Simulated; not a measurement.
Consider the redistribution: `[OH][GaH][OH]` + `O[SiH2]OCS` → `[OH][GaH][SH]` + `OCO[SiH2]O`.

Computed with an electronic-structure code on PBE0-D4/def2-TZVP structures; ΔE is electronic, products minus reactants. CCSD(T)/CBS is the MP2 limit (def2-TZVPP, def2-QZVPP) plus CCSD(T) − MP2 in def2-TZVPP, frozen cores. Functionals use def2-TZVPP. B3LYP here is the variant with VWN-RPA as its local correlation; programs differ in this. For Ga outer-core shells are correlated without core-valence functions, which leaves a few kJ/mol of doubt a bond. Scalar relativity is left out up to krypton. Each species was taken in one conformer, which may not be the lowest.

| level | ΔE (kJ/mol) | difference from CCSD(T)/CBS |
| --- | --- | --- |
| PBE-D4 | -21.6 | -2.3 |
| B3LYP-D4 | -21.4 | -2.1 |
| ωB97X-V | -24.1 | -4.8 |
| ωB97M-V | -24.0 | -4.7 |
| B2PLYP | -21.1 | -1.8 |
| r2SCAN | -24.2 | -4.9 |
| PBE0 | -28.9 | -9.6 |
| B3LYP | -25.0 | -5.7 |
| HF/def2-TZVPP | -37.5 | -18.2 |
| SCS-MP2/def2-TZVPP | -17.0 | 2.3 |
| CCSD/def2-TZVPP | -24.1 | -4.8 |
| CCSD(T)/def2-TZVPP | -21.8 | -2.5 |
| HF/def2-QZVPP | -35.3 | -16.0 |
| MP2/def2-QZVPP | -13.6 | 5.7 |
| MP2/CBS(def2) | -13.3 | 6.0 |
| CCSD/CBS(def2) | -21.6 | -2.3 |
| CCSD(T)/CBS | -19.3 | 0 |

Largest T1 diagnostic among the species: 0.015.

From PBE to PBE0 (25 % exact exchange), in def2-TZVPP and without D4, ΔE moves by −5.1 kJ/mol. The D4 term adds +3.6 kJ/mol with B3LYP and +1.9 kJ/mol with PBE0; it sums over pairs of atoms, weighted by their polarisabilities, and B3LYP, whose exchange is more repulsive, gets the larger term. In def2-TZVPP, CCSD(T) changes the Hartree–Fock value by +15.7 kJ/mol (the triples alone add +2.3 kJ/mol) and MP2 changes it by +21.7 kJ/mol.

CCSD(T)/CBS has its own doubt, a few kJ/mol and more with outer-core shells, so smaller differences from it don't rank the levels.

Wall times of runs on species here (6 to 11 atoms): PBE-D4/def2-TZVPP single point (4 runs), 1 to 2.7 s each; B3LYP-D4/def2-TZVPP single point (4 runs), 1.4 to 5.5 s each; wB97X-V/def2-TZVPP single point (4 runs), 2.8 to 8.5 s each; wB97M-V/def2-TZVPP single point (4 runs), 4 to 13 s each; PBE0-D4/def2-TZVP relaxation (4 runs), 10 to 49 s each; CCSD(T)/def2-TZVPP single point (4 runs), 15 s to 3.3 min each. They ran on 2 to 4 threads of Arm Neoverse V1 or Arm Neoverse V2 (where recorded). Some hosts were shared, and the program was a development build.
